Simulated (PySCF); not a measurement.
Basis and Hamiltonian dependence of the ionisation energy of Rn²⁺

Rn²⁺ [Xe] 4f14 5d10 6s2 6p4 (3P) → Rn³⁺ [Xe] 4f14 5d10 6s2 6p3 (4S). All values are computed (PySCF 2.14, energy differences of UHF-based or UKS calculations, no spin-orbit coupling). Values in eV.

```
                                                                               basis    Hamiltonian  functions     UHF     LDA    PBE0  MP2 (valence)  CCSD(T) (valence)  CCSD(T) (valence and next inner shell)
                                                            cc-pVTZ-PP with ECP60MDF            ECP         39  27.521     n/a     n/a         28.120             28.263                                     n/a
                                                        aug-cc-pVTZ-PP with ECP60MDF            ECP         55  27.522  29.034  28.670         28.137             28.282                                     n/a
                             def2-TZVPPD with the def2 core potential (60 electrons)            ECP         59  27.539  29.052  28.687         28.153             28.304                                  28.420
                                                                     aug-cc-pVTZ-DK3  spin-free X2C         84  27.527  29.046  28.673         28.148             28.293                                     n/a
                             def2-QZVPPD with the def2 core potential (60 electrons)            ECP         91  27.532  29.042  28.680         28.275             28.442                                     n/a
                                                        aug-cc-pVQZ-PP with ECP60MDF            ECP         92  27.526  29.038  28.673         28.272             28.434                                     n/a
                                                      aug-cc-pwCVTZ-PP with ECP60MDF            ECP         96  27.538  29.051  28.691         28.199             28.357                                     n/a
aug-cc-pVQZ-PP with one added diffuse shell each of s, p, d, f, g type with ECP60MDF            ECP        117  27.526  29.039  28.673         28.274                n/a                                     n/a
                                                                     aug-cc-pVQZ-DK3  spin-free X2C        118  27.535     n/a     n/a         28.273             28.435                                     n/a
                                                                   aug-cc-pwCVTZ-DK3  spin-free X2C        125  27.540  29.075  28.695         28.203             28.360                                     n/a
                 aug-cc-pwCVTZ-DK3 with one added diffuse shell each of s, d, f type  spin-free X2C        138  27.541  29.075  28.695         28.204             28.361                                     n/a
                                                        aug-cc-pV5Z-PP with ECP60MDF            ECP        139  27.530  29.044  28.679         28.332             28.483                                     n/a
                                                                        x2c-QZVPPall  spin-free X2C        142  27.535  29.065  28.690         28.270                n/a                                     n/a
```

Estimate the row for cc-pVQZ-DK3 (spin-free X2C, 93 functions).

From the rows with the same Hamiltonian and similar size; the calculation gives UHF 27.54; LDA 29.05; PBE0 28.68; MP2 (valence) 28.27 (eV).

Extrapolation of CCSD(T) (valence) from aug-cc-pVQZ-PP with ECP60MDF and aug-cc-pV5Z-PP with ECP60MDF: the correlation parts are 0.908 and 0.952 eV; with the X⁻³ form and unrounded values, (5³ × 0.952 − 4³ × 0.908)/(5³ − 4³) = 0.998 eV, and adding the Hartree-Fock value 27.530 eV of the larger basis gives 28.529 eV.

Extrapolation of CCSD(T) (valence) from aug-cc-pVTZ-DK3 and aug-cc-pVQZ-DK3: the correlation parts are 0.766 and 0.899 eV; with the X⁻³ form and unrounded values, (4³ × 0.899 − 3³ × 0.766)/(4³ − 3³) = 0.997 eV, and adding the Hartree-Fock value 27.535 eV of the larger basis gives 28.532 eV.

Frozen in the all-electron rows: valence: [Xe] 4f14 5d10; valence and next inner shell: [Kr] 4d10 4f14; with a core potential, the same shells as far as they lie outside it.

Spin-orbit coupling is strong in these open shells (close to jj coupling), so the scalar numbers refer to model states.

Between the lowest levels the reference is 29.4 ± 1 eV (semi-empirical (NIST evaluation); NIST Atomic Spectra Database, ionization energies); it includes spin-orbit coupling, which these numbers lack.
